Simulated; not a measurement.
Nudged elastic band run: ClF2H3Si

Input file:

```yaml
crystal:
  periodic: [false, false, false]
  atoms:
    - { symbol: Si, position_ang: [-0.395082, -0.600686, -0.826043] }
    - { symbol: H, position_ang: [0.973522, -1.04806, -1.204064] }
    - { symbol: F, position_ang: [-1.440367, -1.837058, -1.077155] }
    - { symbol: F, position_ang: [-0.388914, -0.30489, 0.80238] }
    - { symbol: H, position_ang: [-0.924166, 0.616828, -1.499676] }
    - { symbol: H, position_ang: [0.676867, 1.099464, 1.758958] }
    - { symbol: Cl, position_ang: [1.498239, 2.0744, 2.045499] }
basis:
  gaussian: { orbitals: def2-SVPD }
hamiltonian:
  xc: pbe
neb:
  order_check: false
  images: 9
  f_tol: 0.05
  max_iterations: 60
  final_atoms:
    - { symbol: Si, position_ang: [-0.85507595, 0.45453443, -0.46025893] }
    - { symbol: H, position_ang: [1.77048058, -1.55392531, 0.9295593] }
    - { symbol: F, position_ang: [0.01084996, -0.46705315, -1.49078987] }
    - { symbol: F, position_ang: [-1.25639104, -0.47777164, 0.8167016] }
    - { symbol: H, position_ang: [-2.08636664, 0.93100517, -1.1326768] }
    - { symbol: H, position_ang: [2.09351568, -0.89190682, 1.14442131] }
    - { symbol: Cl, position_ang: [0.32308641, 2.00511533, 0.19294239] }
  initial_path:
    images:
      - { positions_ang: [[-0.395082, -0.600686, -0.826043], [0.973522, -1.04806, -1.204064], [-1.440367, -1.837058, -1.077155], [-0.388914, -0.30489, 0.80238], [-0.924166, 0.616828, -1.499676], [0.676867, 1.099464, 1.758958], [1.498239, 2.0744, 2.045499]] }
      - { positions_ang: [[-0.4134843, -0.48709357, -0.72196511], [0.97370068, -1.01065622, -0.85713486], [-1.17853471, -1.67414786, -1.162812], [-0.5825113, -0.39555103, 0.80412669], [-1.01199359, 0.68100104, -1.38249737], [0.81200117, 0.88129275, 1.56113221], [1.40092106, 2.00515288, 1.75904944]] }
      - { positions_ang: [[-0.4318866, -0.37350113, -0.61788721], [0.97387935, -0.97325244, -0.51020572], [-0.91670242, -1.51123771, -1.248469], [-0.77610861, -0.48621206, 0.80587338], [-1.09982118, 0.74517408, -1.26531875], [0.94713534, 0.6631215, 1.36330642], [1.30360312, 1.93590576, 1.47259988]] }
      - { positions_ang: [[-0.4502889, -0.2599087, -0.51380932], [0.97405803, -0.93584866, -0.16327658], [-0.65487013, -1.34832757, -1.334126], [-0.96970591, -0.57687308, 0.80762007], [-1.18764877, 0.80934712, -1.14814012], [1.08226951, 0.44495025, 1.16548063], [1.20628518, 1.86665864, 1.18615033]] }
      - { positions_ang: [[-0.4686912, -0.14631626, -0.40973142], [0.9742367, -0.89844488, 0.18365257], [-0.39303785, -1.18541742, -1.41978301], [-1.16330321, -0.66753411, 0.80936676], [-1.27547636, 0.87352016, -1.0309615], [1.21740368, 0.22677901, 0.96765483], [1.10896724, 1.79741152, 0.89970077]] }
      - { positions_ang: [[-0.4870935, -0.03272383, -0.30565353], [0.97441538, -0.8610411, 0.53058171], [-0.13120556, -1.02250728, -1.50544001], [-1.35690052, -0.75819514, 0.81111345], [-1.36330395, 0.9376932, -0.91378287], [1.35253785, 0.00860776, 0.76982904], [1.0116493, 1.72816439, 0.61325121]] }
      - { positions_ang: [[-0.56068999, 0.06472782, -0.33657461], [1.13362842, -0.99961794, 0.61037723], [-0.10279445, -0.91141645, -1.50250998], [-1.33679862, -0.70211044, 0.81223108], [-1.50791649, 0.93635559, -0.95756166], [1.50073342, -0.17149516, 0.8447475], [0.87393672, 1.78355458, 0.52918945]] }
      - { positions_ang: [[-0.63428648, 0.16217947, -0.36749569], [1.29284146, -1.13819478, 0.69017275], [-0.07438335, -0.80032563, -1.49957995], [-1.31669673, -0.64602574, 0.81334871], [-1.65252903, 0.93501799, -1.00134044], [1.64892898, -0.35159807, 0.91966595], [0.73622415, 1.83894477, 0.44512768]] }
      - { positions_ang: [[-0.70788297, 0.25963112, -0.39841677], [1.4520545, -1.27677163, 0.76996827], [-0.04597225, -0.6892348, -1.49664993], [-1.29659483, -0.58994104, 0.81446634], [-1.79714157, 0.93368038, -1.04511923], [1.79712455, -0.53170099, 0.9945844], [0.59851157, 1.89433495, 0.36106592]] }
      - { positions_ang: [[-0.78147946, 0.35708277, -0.42933785], [1.61126754, -1.41534847, 0.84976378], [-0.01756114, -0.57814398, -1.4937199], [-1.27649293, -0.53385634, 0.81558397], [-1.94175411, 0.93234277, -1.08889801], [1.94532012, -0.7118039, 1.06950286], [0.46079899, 1.94972514, 0.27700415]] }
      - { positions_ang: [[-0.85507595, 0.45453443, -0.46025893], [1.77048058, -1.55392531, 0.9295593], [0.01084996, -0.46705315, -1.49078987], [-1.25639104, -0.47777164, 0.8167016], [-2.08636664, 0.93100517, -1.1326768], [2.09351568, -0.89190682, 1.14442131], [0.32308641, 2.00511533, 0.19294239]] }
```

Command:

```bash
$ dft run input.yaml --threads 2 --pin off --max-ram 3072MiB --backend cpu --events-out ev --progress --plain --runs-dir out
```

Output, in part (warnings, iteration lines, the closing report on the highest movable image, with atoms numbered from 0):

```
NEB end point (image 0): max|allowed force component| = 1.671e-2 eV/Å (the criterion of neb.relax_end_points is 1.000e-2)
NEB end point (image 10): max|allowed force component| = 2.332e-2 eV/Å (the criterion of neb.relax_end_points is 1.000e-2)
NEB iter   1: max|band force component| = 1.364e1 eV/Å  barrier→ = 4.0052 eV  barrier← = 4.5656 eV  Δτ_max = 0.2000 Å  (289 SCF iters)
NEB iter   2: max|band force component| = 6.180e0 eV/Å  barrier→ = 1.5376 eV  barrier← = 2.0979 eV  Δτ_max = 0.2000 Å  (303 SCF iters)
NEB iter   3: max|band force component| = 2.501e0 eV/Å  barrier→ = 1.4421 eV  barrier← = 2.0024 eV  Δτ_max = 0.1995 Å  (294 SCF iters)
NEB iter   4: max|band force component| = 1.135e0 eV/Å  barrier→ = 1.1518 eV  barrier← = 1.7122 eV  Δτ_max = 0.1953 Å  (279 SCF iters)
NEB iter   5: max|band force component| = 1.097e0 eV/Å  barrier→ = 1.2626 eV  barrier← = 1.8230 eV  Δτ_max = 0.2000 Å  (288 SCF iters)
NEB iter   6: max|band force component| = 8.613e-1 eV/Å  barrier→ = 1.2502 eV  barrier← = 1.8105 eV  Δτ_max = 0.1975 Å  (259 SCF iters)
NEB iter   7: max|band force component| = 6.466e-1 eV/Å  barrier→ = 1.1289 eV  barrier← = 1.6892 eV  CI = image 6  Δτ_max = 0.2000 Å  (276 SCF iters)
NEB iter   8: max|band force component| = 1.038e0 eV/Å  barrier→ = 1.3245 eV  barrier← = 1.8848 eV  CI = image 6  Δτ_max = 0.0999 Å  (280 SCF iters)
NEB iter   9: max|band force component| = 4.379e-1 eV/Å  barrier→ = 1.3209 eV  barrier← = 1.8812 eV  CI = image 6  Δτ_max = 0.1500 Å  (258 SCF iters)
NEB iter  10: max|band force component| = 1.601e-1 eV/Å  barrier→ = 1.3194 eV  barrier← = 1.8798 eV  CI = image 6  Δτ_max = 0.0384 Å  (258 SCF iters)
NEB iter  11: max|band force component| = 8.177e-2 eV/Å  barrier→ = 1.3189 eV  barrier← = 1.8793 eV  CI = image 6  Δτ_max = 0.0095 Å  (258 SCF iters)
NEB iter  12: max|band force component| = 3.440e-2 eV/Å  barrier→ = 1.3188 eV  barrier← = 1.8792 eV  CI = image 6  Δτ_max = 0.0000 Å  (497 SCF iters)
Total energy: -25860.26745721 eV, -950.3473003336 hartree
Atom 0 at    -0.403372    -0.100718    -0.246512 Å, force     0.013633     0.007545    -0.008941 eV/Å
Atom 1 at     1.179004    -0.646908     0.027334 Å, force    -0.002429    -0.001776    -0.007517 eV/Å
Atom 2 at    -0.436400    -1.421004    -1.251646 Å, force    -0.009142     0.003642     0.019249 eV/Å
Atom 3 at    -1.345226    -0.585564     0.990369 Å, force    -0.004500    -0.010736    -0.003596 eV/Å
Atom 4 at    -0.839012     0.965497    -1.174189 Å, force     0.003417     0.001899    -0.000598 eV/Å
Atom 5 at     1.221277     0.167571     0.520083 Å, force     0.003202     0.011915     0.006545 eV/Å
Atom 6 at     0.623828     1.621123     1.134460 Å, force    -0.004181    -0.012488    -0.005142 eV/Å
Dipole moment:     0.194773     0.012279    -0.220556 e Å
```

The forces met the threshold. A vibrational analysis at the climbing image gives one clearly imaginary mode, 757i cm⁻¹: a first-order saddle point. The orbitals stay closed-shell, which can raise the energy where a bond breaks towards radicals; this wasn't checked here.

Final band (atoms are numbered from 1 in the order of the input):

```tsv
image	path coordinate (Å)	energy (eV)	Si1–H2 (Å)	H6–Cl7 (Å)	Si1–Cl7 (Å)
0	0.00	0.00	1.49	1.31	4.36
1	0.81	0.00	1.49	1.31	3.83
2	1.62	0.04	1.49	1.30	3.58
3	2.42	0.07	1.49	1.30	3.55
4	3.23	0.11	1.49	1.30	3.48
5	4.04	0.35	1.51	1.33	3.01
6	4.85	1.32	1.70	1.69	2.43
7	5.75	0.39	2.30	2.20	2.13
8	6.64	-0.35	2.96	2.56	2.06
9	7.54	-0.55	3.55	3.23	2.05
10	8.44	-0.56	3.59	3.53	2.05
```

Run time: 2.3 min on 2 threads of Intel(R) Xeon(R) Platinum 8488C (Sapphire Rapids), on a shared host, peak memory 0.18 GiB.
